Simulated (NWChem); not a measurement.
BH₄SCl; SMILES of its parts ClB.S

```xyz
7

B      0.9567     0.1633     0.0000
H      1.5778     0.0106    -1.0309
H      1.5778     0.0106     1.0309
Cl    -0.2108     1.5643     0.0000
S     -0.1427    -1.5547     0.0000
H     -1.0366    -1.2781     0.9786
H     -1.0366    -1.2781    -0.9786
```
Atoms are numbered in this order, from 1.

Computed with NWChem. Coordinates come from a PBE0/def2-SVP optimisation. Ions are spin-unrestricted doublets at the neutral geometry; other ion states weren't tried. Functional: LC-ωPBE (HJS hole) with def2-SVP; the question gives the range parameter ω in 1/bohr.

**Question.** Estimate the computed values for range parameter (1/bohr) 0.30. Quantities: vertical ionisation energy, ΔSCF (eV); −ε(HOMO) (eV).

**Answer.** The vertical ionisation energy, ΔSCF (eV) comes out as 10.08 and the −ε(HOMO) (eV) is 9.61.
